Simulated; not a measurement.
Al(NH2tBu)Et3 (C₁₀H₂₆AlN). Charge 0, multiplicity 1. Geometry PBE-D4/def2-SVP; atoms count from 1.

```xyz
38

Al    0.466    0.041   -0.773
N    -1.306   -0.269    0.317
C    -1.405   -0.562    1.790
C    -2.837   -1.020    2.115
C    -0.397   -1.669    2.123
C    -1.072    0.728    2.550
H    -1.907    0.542    0.094
H    -1.726   -1.057   -0.203
H    -3.580   -0.239    1.847
H    -2.945   -1.230    3.197
H    -3.096   -1.950    1.566
H    -0.592   -2.585    1.529
H     0.639   -1.339    1.911
H    -0.465   -1.937    3.196
H    -0.052    1.083    2.311
H    -1.790    1.537    2.301
H    -1.133    0.550    3.642
C     1.710    1.170    0.324
C     2.948    1.590   -0.492
H     2.042    0.640    1.247
H     1.184    2.086    0.683
H     3.653    2.241    0.073
H     3.536    0.710   -0.833
H     2.664    2.152   -1.409
C    -0.395    1.028   -2.297
C    -1.032    2.378   -1.932
H    -1.143    0.378   -2.813
H     0.392    1.196   -3.069
H    -1.486    2.914   -2.796
H    -1.852    2.278   -1.179
H    -0.291    3.071   -1.478
C     1.024   -1.842   -1.193
C     1.959   -1.945   -2.413
H     0.118   -2.469   -1.380
H     1.517   -2.311   -0.311
H     2.251   -2.990   -2.663
H     1.493   -1.516   -3.326
H     2.905   -1.383   -2.254
```

Question: Estimate the Mulliken populations of the heavy atoms from the PBE0/def2-TZVP orbitals of the program.

Answer: 
```
atom  charge (e)
 Al1        0.27
  N2       -0.32
  C3        0.03
  C4       -0.36
  C5       -0.36
  C6       -0.38
 C18       -0.38
 C19       -0.40
 C25       -0.40
 C26       -0.36
 C32       -0.34
 C33       -0.38
```
Mulliken values and Mayer orders depend strongly on the basis.

Question: And the Mayer bond orders between bonded heavy atoms (over 0.3)?

Answer: Al1–N2 0.54 (2.10 Å); Al1–C18 0.91 (2.01 Å); Al1–C25 0.94 (2.01 Å); Al1–C32 0.98 (2.01 Å); N2–C3 0.88 (1.51 Å); C3–C4 1.00 (1.54 Å); C3–C5 1.02 (1.53 Å); C3–C6 1.01 (1.53 Å); C18–C19 1.00 (1.54 Å); C25–C26 0.98 (1.54 Å); C32–C33 1.00 (1.54 Å).
